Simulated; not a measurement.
`[CH3][SnH2][NH][SiH3]` + H₂ → `[CH3][SnH3]` + `N[SiH3]` at 700 K and 1 bar (hydrogenolysis of the Sn–N bond).

Computed with an electronic-structure code on PBE0-D4/def2-TZVP structures; ΔE is electronic, products minus reactants. CCSD(T)/CBS adds triple-zeta CCSD(T) − MP2 to the extrapolated MP2 energy (def2 sets, frozen cores). This one scheme is used for every species. def2 core potentials past Kr. For Sn outer-core shells are correlated without core-valence functions, which leaves a few kJ/mol of doubt a bond. Each species was taken in one conformer, which may not be the lowest.

```tsv
species	CCSD(T)/CBS energy (Eh)	H − E (kJ/mol)	S (J/(mol·K))
`[CH3][SnH2][NH][SiH3]`	-601.29183	333.5	545.4
H₂	-1.17544	46.8	155.3
`[CH3][SnH3]`	-255.66383	202.9	368.5
`N[SiH3]`	-346.80422	180.7	336.3
```

H − E and S are ideal-gas, rigid-rotor, harmonic terms from PBE0-D4/def2-TZVP, for one conformer and one mirror image of each species. For small species the MP2-based limit differs from directly extrapolated CCSD(T) by up to some mEh (0.8 for H₂); such offsets cancel only in part. 1 Eh = 2625.50 kJ/mol, R = 8.31446 J/(mol·K).

Question: By hand: ΔE, ΔH, ΔS and ΔG.

Answer: ΔE = (-255.66383) + (-346.80422) − (-601.29183) − (-1.17544) = -0.00078 Eh = -2.0 kJ/mol. Δ(H − E) = 202.9 + 180.7 − 333.5 − 46.8 = 3.3, so ΔH = 1.3 kJ/mol. ΔS = 368.5 + 336.3 − 545.4 − 155.3 = 4.1 J/(mol·K). ΔG = 1.3 − 700 × (4.1)/1000 = -1.6 kJ/mol.

Question: By hand: the equilibrium constant, and the temperature at which ΔG would vanish if ΔH and ΔS stayed fixed.

Answer: log₁₀ K = −ΔG/(RT ln 10) = 0.1. ΔG = 0 at ΔH/ΔS = 317 K, though so small a ΔH makes that figure unsure.

TΔS isn't small against ΔH here. The sign of ΔG lies within the doubt. A doubt of 5 kJ/mol in ΔE shifts log₁₀ K by 0.4 here. Other conformers and mirror images would add mixing entropy, several J/(mol·K) or more a flexible species. Modes under 60 cm⁻¹, often nearly free rotors, make the harmonic entropy too high. These are equilibria of isolated gas molecules and say nothing of rates. Largest T1 diagnostic: 0.012 (customary marks: 0.02 for closed shells, 0.045 for open ones).

Wall times of runs on species here (2 to 13 atoms): PBE0-D4/def2-TZVP relaxation (4 runs), 0.15 to 98 s each; PBE0-D4/def2-TZVP vibrational analysis (4 runs), 0.15 s to 3.5 min each. They ran on 2 to 4 threads of Arm Neoverse V1 or Arm Neoverse V2 (where recorded). Some hosts were shared, so the times are rough. The program was a development build.
